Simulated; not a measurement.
Values are calculated unless marked as measured or tabulated.
Fr3+, 84 electrons, occupied as [Hg] 6p4 (the NIST ground configuration). Code: a radial shooting solver on a logarithmic mesh with Libxc functionals. Model: non-relativistic Kohn-Sham, revPBE, spin-unpolarised, spherical densities, point nucleus; relativity is left out, which matters for an element this heavy. Some entries of the table are withheld. Estimate them.

| orbital | occ. | eigenvalue (eV) | r(max) (bohr) | <1/r> (bohr^-1) |
|---|---|---|---|---|
| 1s | 2 | -89427.85 | 0.01154 | (1) |
| 2s | 2 | -15320.44 | 0.06256 | 20.44 |
| 2p | 6 | -14790.13 | 0.04845 | 20.48 |
| 3s | 2 | (2) | 0.1698 | 8.002 |
| 3p | 6 | -3527.187 | 0.1593 | 7.963 |
| 3d | 10 | -3049.907 | 0.1245 | 7.907 |
| 4s | 2 | -922.6577 | 0.3733 | 3.576 |
| 4p | 6 | -807.4209 | 0.3708 | (3) |
| 4d | 10 | -593.6086 | 0.3597 | 3.333 |
| 4f | 14 | -300.2375 | 0.3105 | 3.064 |
| 5s | 2 | (4) | 0.7880 | 1.600 |
| 5p | 6 | -162.2190 | (5) | 1.505 |
| 5d | 10 | -90.8787 | 0.9028 | 1.287 |
| 6s | 2 | -47.3134 | 1.749 | 0.6722 |
| 6p | 4 | -36.1945 | 1.934 | 0.5958 |
| 6d | 0 | (6) | 2.503 | 0.4402 |
| 5f | 0 | -19.7220 | 1.332 | 0.7174 |
| 7s | 0 | -17.4363 | 3.849 | 0.3158 |

Answer. 
(1) 1s <1/r> (bohr^-1): 86.45
(2) 3s eigenvalue (eV): -3782.942
(3) 4p <1/r> (bohr^-1): 3.495
(4) 5s eigenvalue (eV): -204.1562
(5) 5p r(max) (bohr): 0.8189
(6) 6d eigenvalue (eV): -20.3234

The calculation behind this needed 0.15 s on one thread of Arm Neoverse V2. The host was shared with other jobs, which can slow a run.
